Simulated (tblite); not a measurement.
Compound: C3H8F3OPSi.
Structure used (GFN2-xTB), in Å, numbered top down from 1:
```
atom  x, y, z in Å
C1     2.0821   -1.0106    0.0992
P2     0.5557   -0.2329    0.7378
O3     0.4555   -0.1712    2.1940
C4    -0.8758   -0.8948   -0.1465
Si5   -2.4349    0.1571    0.2253
C6     0.7432    1.5047    0.0243
F7     1.9666    1.9819    0.2856
F8     0.5816    1.5662   -1.3072
F9    -0.1393    2.3514    0.5614
H10    2.1638   -0.9276   -0.9815
H11    2.0667   -2.0598    0.3920
H12    2.9322   -0.5266    0.5801
H13   -0.6629   -0.9504   -1.2120
H14   -1.0035   -1.9083    0.2359
H15   -2.4619    0.5412    1.6300
H16   -2.4187    1.3135   -0.6701
H17   -3.5574   -0.7217   -0.1120
```

Computed values, GFN2-xTB/tblite, gas phase, harmonic and unscaled. The method is semi-empirical: single wavenumbers can be off by several per cent or more. Modes of hydrogen on silicon can be 10 to 20 % off. One conformer, not necessarily the lowest.

Harmonic wavenumbers (cm⁻¹): 39.4, 55.7, 107.4, 127.8, 136.9, 160.3, 168.9, 204.8, 237.0, 245.6, 309.4, 372.7, 416.9, 470.9, 474.7, 512.2, 552.4, 660.9, 687.5, 716.1, 741.0, 756.6, 766.1, 784.0, 805.5, 838.2, 865.1, 996.4, 1055.1, 1071.1, 1110.1, 1128.5, 1289.0, 1315.8, 1402.0, 1410.4, 1424.4, 2268.4, 2286.3, 2340.4, 2968.2, 2995.7, 2997.1, 3002.2, 3028.0.

A = 1457, B = 1026, C = 813.6 MHz; mass 176.003 u (most abundant isotopes); point group C1, symmetry number 1.

Problem. Zero-point energy?

Solution. ½Σν̃ = 23152 cm⁻¹ = 276.95 kJ/mol.

Problem. What is S at 298.15 K and 1 bar for an ideal gas of classical rigid rotors and harmonic oscillators?

Solution. Translation 173.34, rotation 125.35, vibration 161.51: S = 460.2 J/(mol K).

Problem. And Cp and H(298.15 K) − H(0)?

Solution. Cp = 191.60 J/(mol K), of which vibrations give 158.34 (their classical limit is 45 R = 374.2); H(298.15 K) − H(0) = 35.06 kJ/mol without the zero-point energy, 25.14 from vibrations.

Problem. Blend soft modes into free rotors: weight 1/[1 + (100 cm⁻¹/ν̃)⁴] for the oscillator and the rest for a rotor with moment μB/(μ + B), μ = h/(8π²ν), B = 10⁻⁴⁴ kg m². What vibrational entropy results?

Solution. 149.20 J/(mol K) in place of 161.51, which changes −T·S at 298.15 K by +3.67 kJ/mol.

Problem. What must be added to the electronic energy to get the Gibbs energy at 298.15 K and 1 bar?

Solution. ZPE + [H(298.15 K) − H(0)] − T·S = 276.95 + 35.06 − 137.21 = 174.80 kJ/mol.

Problem. How do the functions run with temperature in this model?

Solution. 
| T (K) | S (J/(mol K)) | Cp (J/(mol K)) | H − H(0) (kJ/mol) | G − H(0) (kJ/mol) | ln q(vib) |
| --- | --- | --- | --- | --- | --- |
| 50 | 256.8 | 62.1 | 2.24 | -10.60 | 0.73 |
| 100 | 310.6 | 95.4 | 6.22 | -24.85 | 2.33 |
| 373.15 | 506.4 | 220.1 | 50.53 | -138.42 | 11.79 |
| 500 | 576.2 | 257.2 | 80.93 | -207.18 | 15.85 |
| 750 | 690.3 | 304.3 | 151.64 | -366.06 | 23.09 |
| 1000 | 782.1 | 333.5 | 231.63 | -550.48 | 29.44 |

q(vib) and H(0) count from the zero-point level.

Problem. Which modes carry the vibrational entropy at 298.15 K?

Solution. 39.4 cm⁻¹: 22.13; 55.7 cm⁻¹: 19.26; 107.4 cm⁻¹: 13.87; 127.8 cm⁻¹: 12.46; 136.9 cm⁻¹: 11.91; 160.3 cm⁻¹: 10.65 J/(mol K); the other 39 give 71.21 together.

Hindered rotation and anharmonicity are outside this model. Other conformers, if any are populated, would add a mixing term that is left out. The structure is chiral; the term R ln 2 for an equal mix with its mirror image is left out.

Time: 0.59 s wall. Hardware: one thread of an Intel Xeon 6975P-C, no GPU, shared host. The figure is for the frequency step alone.
